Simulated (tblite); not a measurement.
Start geometry of `[CH2]CSCCC=O` [radical] from a force field or distance geometry (Å):
```
atom  x, y, z in Å
C1    -1.7907    0.8413   -0.5832
C2    -2.1835   -0.2599    0.3641
S3    -0.9202   -1.5417    0.2864
C4     0.6985   -1.0552    0.8886
C5     1.2302   -0.0119   -0.0255
C6     2.5929    0.4636    0.3758
O7     3.0952   -0.0330    1.3699
H8    -2.7233    1.0365   -1.1883
H9    -1.6451    1.8139   -0.0447
H10   -3.1954   -0.6359    0.1123
H11   -2.2423    0.1511    1.3949
H12    0.6490   -0.6761    1.9542
H13    1.4221   -1.9177    0.8473
H14    1.3154   -0.3081   -1.0793
H15    0.5623    0.9073    0.0352
H16    3.1276    1.2348   -0.1839
```

Task: What comes out of this run: tblite, GFN2-xTB geometry optimisation, gas phase?

Result: 
```
atom  x, y, z in Å
C1    -1.8401    0.9784   -0.0885
C2    -2.2404   -0.2657    0.4833
S3    -0.9821   -1.6619    0.0378
C4     0.5321   -0.9683    0.7611
C5     1.2698   -0.0734   -0.2222
C6     2.4728    0.5868    0.3840
O7     2.8173    0.4985    1.5279
H8    -1.9790    1.1613   -1.1375
H9    -1.2817    1.6965    0.4830
H10   -3.1409   -0.6907    0.0457
H11   -2.2749   -0.2816    1.5691
H12    0.2643   -0.4222    1.6651
H13    1.1481   -1.8230    1.0402
H14    1.5863   -0.6430   -1.0999
H15    0.5986    0.7151   -0.5842
H16    3.0421    1.2021   -0.3416
```

The energy falls by 1.386 eV over 131 L-BFGS steps, the largest force on an atom goes from 3.66 to 0.009 eV/Å, and the atoms move by 0.444 Å rms after alignment. The bond that changes most is C2–S3 (ends: carbon bonded to C, S and 2 H; sulfur bonded to 2 C), which lengthens by 0.130 Å. Bonds longer at the end by more than 0.005 Å: 4 of 15; shorter: 9. Among the angles that change most is C2–C1–H8, from 104.4° to 120.3°. Among the dihedrals that turn most is H8–C1–C2–H11, from -110° to -167°. Rotational constants go from 4373, 1115, 953.0 to 3880, 1124, 982.8 MHz. The orientation of the end geometry is arbitrary; only internal coordinates are fixed.

Its GFN2-xTB frequencies are all real (lowest 33 cm⁻¹).

One conformer stands for the species.

All values are computed, not measured.

Wall-clock times with 16 atoms in the input: GFN2-xTB harmonic vibrations run, 0.42 s; GFN2-xTB geometry optimisation, 0.69 s. They ran on one thread of Arm Neoverse V2. The times give a sense of scale, and aren't a controlled comparison. The hosts were shared, so the times are rough.
